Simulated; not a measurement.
The cerium ion Ce16+, 42 electrons, occupied as [Kr] 4d4 5s2 (not the ground configuration). Calculated with a radial shooting solver on a logarithmic mesh with Libxc functionals: Dirac Kohn-Sham, PBE, spin-unpolarised, spherical densities, finite nucleus; open shells are shared between the two j in proportion to 2j + 1; Fermi nuclear charge, rms radius 4.8771 fm.

Unscreened Slater integrals over Kohn-Sham orbitals (cm^-1). Large and small components are both included. Empty in this configuration: 4f5/2.

integral          value
F0(5s1/2,5s1/2)  169940
F0(5s1/2,4d5/2)  202250
G2(5s1/2,4d5/2)   24212
F0(5s1/2,4d3/2)  202670
G2(5s1/2,4d3/2)   23770
F0(5s1/2,4p3/2)  203850
G1(5s1/2,4p3/2)   19860
F0(5s1/2,4f5/2)  200970
G3(5s1/2,4f5/2)   26570
F0(4d5/2,4d5/2)  296030
F2(4d5/2,4d5/2)  152110
F4(4d5/2,4d5/2)  103020
F0(4d5/2,4d3/2)  297470
F2(4d5/2,4d3/2)  152750
G2(4d5/2,4d3/2)  152480
G4(4d5/2,4d3/2)  103280
F0(4d5/2,4p3/2)  301400
F2(4d5/2,4p3/2)  156030
G1(4d5/2,4p3/2)  196800
G3(4d5/2,4p3/2)  124840
F0(4d5/2,4f5/2)  291690
F2(4d5/2,4f5/2)  148170
F4(4d5/2,4f5/2)   97062
G1(4d5/2,4f5/2)  167280
G3(4d5/2,4f5/2)  110570
G5(4d5/2,4f5/2)   79872
F0(4d3/2,4d3/2)  298950
F2(4d3/2,4d3/2)  153450
F0(4d3/2,4p3/2)  302920
F2(4d3/2,4p3/2)  156760
G1(4d3/2,4p3/2)  197160
G3(4d3/2,4p3/2)  125210
F0(4d3/2,4f5/2)  293130
F2(4d3/2,4f5/2)  149010
G1(4d3/2,4f5/2)  169330
G3(4d3/2,4f5/2)  111670
F0(4p3/2,4p3/2)  307570
F2(4p3/2,4p3/2)  161860
F0(4p3/2,4f5/2)  297380
F2(4p3/2,4f5/2)  153270
G2(4p3/2,4f5/2)  132840
G4(4p3/2,4f5/2)   94346
F0(4f5/2,4f5/2)  290750
F2(4f5/2,4f5/2)  151900
F4(4f5/2,4f5/2)   98615

The calculation behind this took 0.12 s of wall time on one thread (processor not recorded).
